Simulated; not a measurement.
Values are calculated unless marked as measured or tabulated.
No XLIII, configuration [Kr] 4d10 4f14. Level of theory: Dirac Kohn-Sham, PBE, spin-unpolarised, spherical densities, point nucleus (a radial shooting solver on a logarithmic mesh with Libxc functionals).

Normalised radial functions P(r) = r R(r) (large component), r in bohr:

r,4s1/2
0.001463,0.5045
0.00165,0.5319
0.00186,0.5586
0.002097,0.5840
0.002365,0.6075
0.002666,0.6281
0.003006,0.6449
0.003389,0.6565
0.003821,0.6617
0.004309,0.6589
0.004858,0.6462
0.005477,0.6220
0.006176,0.5843
0.006963,0.5312
0.007851,0.4610
0.008923,0.3657
0.01006,0.2565
0.01134,0.1284
0.01279,-0.0173
0.01442,-0.1774
0.01626,-0.3466
0.01833,-0.5171
0.02067,-0.6788
0.0233,-0.8185
0.02628,-0.9212
0.02963,-0.9704
0.0334,-0.9500
0.03766,-0.8467
0.04246,-0.6532
0.04788,-0.3711
0.05398,-0.0150
0.06135,0.4128
0.06917,0.8109
0.07799,1.1472
0.08794,1.3584
0.09915,1.3878
0.1118,1.1978
0.126,0.7843
0.1421,0.1847
0.1602,-0.5223
0.1807,-1.2281
0.2037,-1.8170
0.2297,-2.1938
0.259,-2.3089
0.292,-2.1706
0.3292,-1.8401
0.3712,-1.4096
0.4218,-0.9456
0.4756,-0.5803
0.5363,-0.3160
0.6046,-0.1510
0.6817,-0.0624
0.7686,-0.0219
0.8667,-0.0064
0.9771,-0.0015

4s1/2: eigenvalue -3487.7 eV, 3 radial nodes at r = 0.0126, 0.0542, 0.147 bohr, <r> = 0.266 bohr, 90 % of the charge inside 0.381 bohr.

The calculation behind this took 0.14 s of wall time on one thread (processor not recorded).
